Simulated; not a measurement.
Gas-phase electronic energies from the program, PBE0-D4/def2-TZVP geometries. CCSD(T)/CBS adds triple-zeta CCSD(T) − MP2 to the extrapolated MP2 energy (def2 sets, frozen cores). This one scheme is used for every species. DFT in def2-TZVPP. For Ga outer-core shells are correlated without core-valence functions, which leaves a few kJ/mol of doubt a bond. Scalar relativity is left out up to krypton. Each species was taken in one conformer, which may not be the lowest.

Reaction (ligand exchange at the Si–C bond): `[SiH3]/C=C/Cl` + `[OH][GaH][F]` → `[F][GaH][O][SiH3]` + `C=CCl`

```csv
species,PBE0 energy (Eh)
`[SiH3]/C=C/Cl`,-828.56325
`[OH][GaH][F]`,-2100.84080
`[F][GaH][O][SiH3]`,-2391.45533
`C=CCl`,-537.98286
```

Question: Work out ΔE.

Answer: ΔE = (-2391.45533) + (-537.98286) − (-828.56325) − (-2100.84080) = -0.03414 Eh = -89.6 kJ/mol. CCSD(T)/CBS gives -98.4 kJ/mol.

Largest T1 diagnostic among the species: 0.015.

In def2-TZVPP, CCSD(T) changes the Hartree–Fock value by +23.6 kJ/mol (the triples alone add +3.9 kJ/mol) and MP2 changes it by +24.4 kJ/mol. From PBE to PBE0 (25 % exact exchange), in def2-TZVPP and without D4, ΔE moves by −7.5 kJ/mol. Leaving LDA and LC-ωPBE aside and taking each functional with its dispersion term where it has one, the values, not all of them listed here, spread over 30.7 kJ/mol, from BHLYP-D4 to revPBE-D4.

Wall times of runs on species here (5 to 9 atoms): revPBE-D4/def2-TZVPP single point (4 runs), 0.45 to 2.6 s each on 2 to 4 threads; PBE0-D4/def2-TZVP vibrational analysis (4 runs), 15 s to 2.5 min each on 2 to 4 threads, plus one NVIDIA H100 GPU for one of the runs. They ran on various AMD EPYC, Arm Neoverse and Intel Xeon processors (where recorded). Some hosts and some GPUs were shared, so the times are rough. The program was a development build.
